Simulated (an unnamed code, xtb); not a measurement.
System: CCrO, net charge 0, septet state. The spin state was set by rule; other spins were not relaxed. SMILES: [Cr]<-[C-]#[O+]

Atoms: Cr1, O2, C3. Bonds: Cr1-C3, O2-C3.

Optimised bond lengths (Å) and angles (degrees) at several levels: GFN-FF with xtb; GFN1-xTB with xtb; GFN2-xTB with xtb; PBE/def2-TZVP with the unnamed code; r2SCAN/def2-TZVP with the unnamed code; B3LYP-D3(BJ)/def2-TZVP with the unnamed code; wB97X-V/def2-TZVP with the unnamed code.

```tsv
coordinate	GFN-FF	GFN1-xTB	GFN2-xTB	PBE/def2-TZVP	r2SCAN/def2-TZVP	B3LYP-D3(BJ)/def2-TZVP	wB97X-V/def2-TZVP
Cr1-C3	1.761	1.969	1.963	2.141	2.157	2.246	2.206
O2-C3	1.249	1.164	1.214	1.158	1.147	1.142	1.134
Cr1-C3-O2	134.7	120.9	116.3	140.7	140.4	137.2	150.5
```
